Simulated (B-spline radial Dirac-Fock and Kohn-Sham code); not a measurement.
The computed values come from a radial B-spline solver: multi-electron Dirac-Fock with separately optimised hole states, Breit and Lamb-shift corrections added in first order. Free atoms and ions in their tabulated ground configurations, energies from the vacuum level.

Q: Order these levels by binding energy, lowest first.
A. Po 4s
B. Pm 3d5/2
C. No⁴⁺ 4d3/2
D. No⁴⁺ 4s
E. W⁺ 3d3/2
F. Rn⁵⁺ 4s

A: A (1002.7 eV), B (1033.1 eV), F (1164.9 eV), C (1207.6 eV), E (1887.3 eV), D (2162.1 eV).
